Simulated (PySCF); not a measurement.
PySCF input (PW6B95/def2-TZVPD):

```python
from pyscf import gto, scf, dft

mol = gto.M(
    atom='''
    As    0.01441546    0.01990738    0.05382047
    H    -0.74881584   -1.03350634   -0.75816386
    H    -1.19082544    1.15022297   -0.50923401
    H     1.46393108   -0.77366026   -0.50867770
    ''',
    basis='def2-tzvpd',
    charge=-1,
    spin=1,
    verbose=4,
)

mf = dft.UKS(mol, xc='pw6b95').density_fit(auxbasis='def2-universal-jkfit')
mf.grids.level = 3
mf.conv_tol = 1e-9
mf.max_cycle = 100
mf.max_memory = 1500
mf.kernel()
if not mf.converged:
    mf = mf.newton()
    mf.kernel(mf.make_rdm1())
for _ in range(2):
    mo, _, stable, _ = mf.stability(return_status=True)
    if stable:
        break
    mf.kernel(mf.make_rdm1(mo, mf.mo_occ))
mf.analyze()
```

Output:

```
PySCF version 2.14.0

[INPUT] verbose = 4
[INPUT] num. atoms = 4
[INPUT] num. electrons = 37
[INPUT] charge = -1
[INPUT] spin (= nelec alpha-beta = 2S) = 1
[INPUT] symmetry False subgroup None
[INPUT] Mole.unit = angstrom
[INPUT] Symbol           X                Y                Z      unit          X                Y                Z       unit  Magmom
[INPUT]  1 As     0.014415460000   0.019907380000   0.053820470000 AA    0.027241271360   0.037619496058   0.101705948195 Bohr   0.0
[INPUT]  2 H     -0.748815840000  -1.033506340000  -0.758163860000 AA   -1.415056855336  -1.953043930602  -1.432722052943 Bohr   0.0
[INPUT]  3 H     -1.190825440000   1.150222970000  -0.509234010000 AA   -2.250333943765   2.173606395484  -0.962312812214 Bohr   0.0
[INPUT]  4 H      1.463931080000  -0.773660260000  -0.508677700000 AA    2.766428806439  -1.462006004860  -0.961261538674 Bohr   0.0

nuclear repulsion = 32.0287291880315
number of shells = 33
number of NR pGTOs = 142
number of NR cGTOs = 81
basis = def2-tzvpd
ecp = {}

******** <class 'pyscf.df.df_jk.DFUKS'> ********
method = DFUKS
initial guess = minao
damping factor = 0
level_shift factor = 0
DIIS = <class 'pyscf.scf.diis.CDIIS'>
diis_start_cycle = 1
diis_space = 8
diis_damp = 0
SCF conv_tol = 1e-09
SCF conv_tol_grad = None
SCF max_cycles = 100
direct_scf = False
number electrons alpha = 19  beta = 18
XC library pyscf.dft.libxc version 7.1.2
    S. Lehtola, C. Steigemann, M. J. T. Oliveira, and M. A. L. Marques,  SoftwareX 7, 1–5 (2018)
XC functionals = pw6b95
    Y. Zhao and D. G. Truhlar,  J. Phys. Chem. A 109, 5656 (2005)
radial grids:
    Treutler-Ahlrichs [JCP 102, 346 (1995); DOI:10.1063/1.469408] (M4) radial grids

becke partition: Becke, JCP 88, 2547 (1988); DOI:10.1063/1.454033
pruning grids: <function nwchem_prune>
grids dens level: 3
symmetrized grids: False
atomic radii adjust function: <function treutler_atomic_radii_adjust>
small_rho_cutoff = 0
Set gradient conv threshold to 3.16228e-05
tot grids = 49848
******** <class 'pyscf.df.df.DF'> ********
auxbasis = def2-universal-jkfit
init E= -2237.67179284023
  alpha nocc = 19  HOMO = -0.123643638224719  LUMO = -0.0141875748994806
  beta  nocc = 18  HOMO = -0.252931113060018  LUMO = -0.123643638224722

WARN: HOMO -0.123643638224719 >= LUMO -0.123643638224722

cycle= 1 E= -2238.62121396537  delta_E= -0.949  |g|= 0.234  |ddm|= 1.12
[...]
  beta  nocc = 18  HOMO = -0.0199495867722037  LUMO = 0.144438826391837
  HOMO = 0.0553273952597  LUMO = 0.144438826392  gap/eV = 2.42485
Extra cycle  E= -2238.65123216766  delta_E= -6e-11  |g|= 4.34e-06  |ddm|= 2.34e-05
converged SCF energy = -2238.65123216766  <S^2> = 0.75487385  2S+1 = 2.0048679
uhf_internal: lowest eigs of H = [0.14388222 0.19784273 0.21495319]
<class 'pyscf.df.df_jk.DFUKS'> wavefunction is stable in the internal stability analysis
**** SCF Summaries ****
Total Energy =                       -2238.651232167658236
Nuclear Repulsion Energy =              32.028729188031505
One-electron Energy =                -3188.970101088068532
Two-electron Energy =                  918.290139732379089
Two-electron Coulomb Energy =         1003.632788064099032
DFT Exchange-Correlation Energy =      -85.342648331719943
HOMO-LUMO gap [eV] =                     2.424845551330236
**** MO energy ****
                             alpha | beta                alpha | beta
MO #1   energy= -426.465633725848  | -426.464790793125  occ= 1 | 1
MO #2   energy= -53.8559045786399  | -53.8552008623785  occ= 1 | 1
MO #3   energy= -48.1023986596891  | -48.1019299233483  occ= 1 | 1
MO #4   energy= -48.1016660027821  | -48.100828013036   occ= 1 | 1
MO #5   energy= -48.1008632581214  | -48.0998165949967  occ= 1 | 1
MO #6   energy= -6.85164598402812  | -6.84995296470763  occ= 1 | 1
MO #7   energy= -4.89178271329303  | -4.89177789747399  occ= 1 | 1
MO #8   energy= -4.89018552853822  | -4.88811244719336  occ= 1 | 1
MO #9   energy= -4.88708864462957  | -4.88451529261353  occ= 1 | 1
MO #10  energy= -1.45003310671569  | -1.44879431566302  occ= 1 | 1
MO #11  energy= -1.44851370961847  | -1.44770675189081  occ= 1 | 1
MO #12  energy= -1.44593853526674  | -1.44486606476971  occ= 1 | 1
MO #13  energy= -1.44461596650938  | -1.44202912690253  occ= 1 | 1
MO #14  energy= -1.44381991830221  | -1.44162318987203  occ= 1 | 1
MO #15  energy= -0.398990072103915 | -0.384715342249937 occ= 1 | 1
MO #16  energy= -0.160228827404694 | -0.135325034530907 occ= 1 | 1
MO #17  energy= -0.130090782476986 | -0.119810694957565 occ= 1 | 1
MO #18  energy= -0.0365651148166641 | -0.0199495867722037 occ= 1 | 1
MO #19  energy= 0.0553273952597362 | 0.144438826391837  occ= 1 | 0
MO #20  energy= 0.177623214624843  | 0.182788810423835  occ= 0 | 0
MO #21  energy= 0.224274158569613  | 0.233262221582506  occ= 0 | 0
MO #22  energy= 0.256000758896609  | 0.26333284121156   occ= 0 | 0
MO #23  energy= 0.267922347614876  | 0.26978448815861   occ= 0 | 0
MO #24  energy= 0.271148682861018  | 0.277985831135983  occ= 0 | 0
MO #25  energy= 0.275432841929997  | 0.278209746738209  occ= 0 | 0
MO #26  energy= 0.281366643426859  | 0.283178906735101  occ= 0 | 0
MO #27  energy= 0.314838407655462  | 0.324788232439185  occ= 0 | 0
MO #28  energy= 0.328673656060963  | 0.336197362118194  occ= 0 | 0
MO #29  energy= 0.363745682640103  | 0.367726390528758  occ= 0 | 0
MO #30  energy= 0.376959814270093  | 0.3874639298089    occ= 0 | 0
MO #31  energy= 0.394115415528996  | 0.398233831474209  occ= 0 | 0
MO #32  energy= 0.396834180405672  | 0.402657179379217  occ= 0 | 0
MO #33  energy= 0.411603568842819  | 0.415480187549204  occ= 0 | 0
MO #34  energy= 0.424341244772939  | 0.430184973448259  occ= 0 | 0
MO #35  energy= 0.450566833425118  | 0.453112602399505  occ= 0 | 0
MO #36  energy= 0.48750473957369   | 0.492943393630707  occ= 0 | 0
MO #37  energy= 0.563347734764625  | 0.575608988283908  occ= 0 | 0
MO #38  energy= 0.572224116312255  | 0.575897766647284  occ= 0 | 0
MO #39  energy= 0.578209539827158  | 0.587808490536705  occ= 0 | 0
MO #40  energy= 0.612315147059457  | 0.621984552572048  occ= 0 | 0
MO #41  energy= 0.639120218955833  | 0.647327426280079  occ= 0 | 0
MO #42  energy= 0.666802427363257  | 0.673371852190821  occ= 0 | 0
MO #43  energy= 0.716865659259036  | 0.734613080982427  occ= 0 | 0
MO #44  energy= 0.733516149301981  | 0.744477430488058  occ= 0 | 0
MO #45  energy= 0.760742377183553  | 0.770934284015353  occ= 0 | 0
MO #46  energy= 0.82665510734002   | 0.837364924687173  occ= 0 | 0
MO #47  energy= 0.860093891478955  | 0.86658156226319   occ= 0 | 0
MO #48  energy= 1.02278433020286   | 1.03227989751781   occ= 0 | 0
MO #49  energy= 1.37114467710777   | 1.37836614841613   occ= 0 | 0
MO #50  energy= 1.37532272759172   | 1.38526638985677   occ= 0 | 0
MO #51  energy= 1.37578652825569   | 1.38810701461404   occ= 0 | 0
MO #52  energy= 1.38852046784483   | 1.40806426889224   occ= 0 | 0
MO #53  energy= 1.40382439935045   | 1.41159976005975   occ= 0 | 0
MO #54  energy= 1.41577031616524   | 1.42518286931221   occ= 0 | 0
MO #55  energy= 1.43367441935157   | 1.44775375584277   occ= 0 | 0
MO #56  energy= 1.44147365253979   | 1.45123504218748   occ= 0 | 0
MO #57  energy= 1.45220504707415   | 1.45916745039079   occ= 0 | 0
MO #58  energy= 1.53262427178862   | 1.54540606576963   occ= 0 | 0
MO #59  energy= 1.56935329889264   | 1.58025025219395   occ= 0 | 0
MO #60  energy= 1.66755243572358   | 1.68130400615718   occ= 0 | 0
MO #61  energy= 1.85397525181123   | 1.86949205861934   occ= 0 | 0
MO #62  energy= 1.9023763118808    | 1.92516771357291   occ= 0 | 0
MO #63  energy= 1.96499883238095   | 1.98164504343571   occ= 0 | 0
MO #64  energy= 2.04347553305368   | 2.06933154435923   occ= 0 | 0
MO #65  energy= 2.12427520865185   | 2.13425820005      occ= 0 | 0
MO #66  energy= 2.23985589090046   | 2.25182699139408   occ= 0 | 0
MO #67  energy= 2.32405804836359   | 2.33653198271975   occ= 0 | 0
MO #68  energy= 2.38206601204894   | 2.39623406726452   occ= 0 | 0
MO #69  energy= 2.51336654448586   | 2.52405051867577   occ= 0 | 0
MO #70  energy= 2.63791208679035   | 2.65355512157312   occ= 0 | 0
MO #71  energy= 2.68306834878085   | 2.70412222415964   occ= 0 | 0
MO #72  energy= 2.77832394778893   | 2.78259267522163   occ= 0 | 0
MO #73  energy= 3.0051840919482    | 3.02591006113078   occ= 0 | 0
MO #74  energy= 3.13278930145343   | 3.140876939708     occ= 0 | 0
MO #75  energy= 3.16875892372971   | 3.18365668958329   occ= 0 | 0
MO #76  energy= 3.43821474375636   | 3.44363379487491   occ= 0 | 0
MO #77  energy= 3.44323758260012   | 3.45411601145345   occ= 0 | 0
MO #78  energy= 3.4859378060851    | 3.49804656522062   occ= 0 | 0
MO #79  energy= 3.61460260291791   | 3.62369091726675   occ= 0 | 0
MO #80  energy= 3.88159962152847   | 3.89036210710008   occ= 0 | 0
MO #81  energy= 6.30595897900765   | 6.31128405072311   occ= 0 | 0

To work with the spin densities directly, `use mulliken_meta_spin()` only printing them here.

 ** Mulliken spin pop alpha/beta on meta-lowdin orthogonal AOs **
 ** Mulliken Spin Density (per AO)  **
spin_pop of  0 As 1s        0.00000
spin_pop of  0 As 2s        0.00000
spin_pop of  0 As 3s        0.00001
spin_pop of  0 As 4s        0.06109
spin_pop of  0 As 5s        0.01074
spin_pop of  0 As 6s        0.01736
spin_pop of  0 As 7s        0.00840
spin_pop of  0 As 2px       0.00000
spin_pop of  0 As 2py       0.00000
spin_pop of  0 As 2pz       0.00000
spin_pop of  0 As 3px      -0.00000
spin_pop of  0 As 3py       0.00001
spin_pop of  0 As 3pz       0.00001
spin_pop of  0 As 4px       0.04829
spin_pop of  0 As 4py       0.13710
spin_pop of  0 As 4pz       0.15519
spin_pop of  0 As 5px       0.00056
spin_pop of  0 As 5py       0.00124
```
